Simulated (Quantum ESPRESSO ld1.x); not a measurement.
ld1.x (Quantum ESPRESSO 7.5) input

```
 &input
    atom='Pa',
    iswitch=1,
    rel=1,
    lsd=1,
    dft='SLA-VWN',
    config='[Ne] 3s2 3p3',
    verbosity='high',
    prefix='ld1',
    max_out_wfc=37,
    file_charge='ld1.rho',
 /
```

Command: `OMP_NUM_THREADS=1 ld1.x < ld1.in > ld1.out`

Output:

```
     Program LD1 v.7.5 starts

     --------------------------- All-electron run ----------------------------

     scalar relativistic calculation

     atomic number is 91.00
     dft =SLA-VWN   lsd =1 sic =0 latt =0  beta=0.20 tr2=1.0E-14
     Exchange-correlation= SLA-VWN
                           (   1   2   0   0   0   0   0)
     mesh =2141 r(mesh) = 100.39782 a.u. xmin = -8.00 dx = 0.00800
     1 Ry =  13.60569312 eV, c = 137.03599908

     n l     nl                  e(Ry)          e(Ha)          e(eV)
     1 0     1S 1( 1.00)   -8820.672894519   -4410.336447260-120011.3685411
     2 0     2S 1( 1.00)   -2043.298270703   -1021.649135351 -27800.4892299
     2 1     2P 1( 3.00)   -1788.403976352    -894.201988176 -24332.4756822
     3 0     3S 1( 1.00)    -820.526453538    -410.263226769 -11163.8311261
     3 1     3P 1( 3.00)    -747.049372740    -373.524686370 -10164.1245132
     1 0     1S 2( 1.00)   -8819.473875852   -4409.736937926-119995.0550611
     2 0     2S 2( 1.00)   -2042.288862863   -1021.144431431 -27786.7555366
     2 1     2P 2( 3.00)   -1787.157192085    -893.578596043 -24315.5123181
     3 0     3S 2( 1.00)    -817.292058969    -408.646029485 -11119.8249462
     3 1     3P 2( 0.00)    -743.833535515    -371.916767758 -10120.3708188

     final scf error:  1.7E-16 reached in  15 iterations

     Etot =  -39307.706532 Ry,  -19653.853266 Ha, -534808.592443 eV
     Total magnetization:    3.00 Bohr mag.

     Ekin =   48226.244096 Ry,   24113.122048 Ha,  656151.477641 eV
     Encl =  -90244.646830 Ry,  -45122.323415 Ha,-1227840.970758 eV
     Eh   =    3107.480214 Ry,    1553.740107 Ha,   42279.422183 eV
     Exc  =    -396.784012 Ry,    -198.392006 Ha,   -5398.521509 eV

     normalization and overlap integrals

     s(1S/1S) =  1.000000  <r> =   0.0139  <r2> =    0.0003  r(max) =   0.0083
     s(1S/2S) = -0.053152
     s(1S/3S) = -0.024809
     s(2S/2S) =  1.000000  <r> =   0.0577  <r2> =    0.0040  r(max) =   0.0491
     s(2S/3S) = -0.016429
     s(2P/2P) =  1.000000  <r> =   0.0534  <r2> =    0.0035  r(max) =   0.0415
     s(2P/3P) = -0.012543
     s(3S/3S) =  1.000000  <r> =   0.1406  <r2> =    0.0226  r(max) =   0.1333
     s(3P/3P) =  1.000000  <r> =   0.1415  <r2> =    0.0232  r(max) =   0.1333
     s(1S/1S) =  1.000000  <r> =   0.0139  <r2> =    0.0003  r(max) =   0.0083
     s(1S/2S) = -0.053159
     s(1S/3S) = -0.024795
     s(2S/2S) =  1.000000  <r> =   0.0577  <r2> =    0.0040  r(max) =   0.0491
     s(2S/3S) = -0.016422
     s(2P/2P) =  1.000000  <r> =   0.0534  <r2> =    0.0035  r(max) =   0.0415
     s(2P/3P) = -0.012534
     s(3S/3S) =  1.000000  <r> =   0.1406  <r2> =    0.0226  r(max) =   0.1333
     s(3P/3P) =  1.000000  <r> =   0.1416  <r2> =    0.0232  r(max) =   0.1333

     ------------------------ End of All-electron run ------------------------
```

Run on one thread of a shared host, so times are rough (Intel(R) Xeon(R) Processor @ 2.60GHz): 0.55 s of CPU time, 0.59 s wall, 15 iterations on 2141 mesh points.
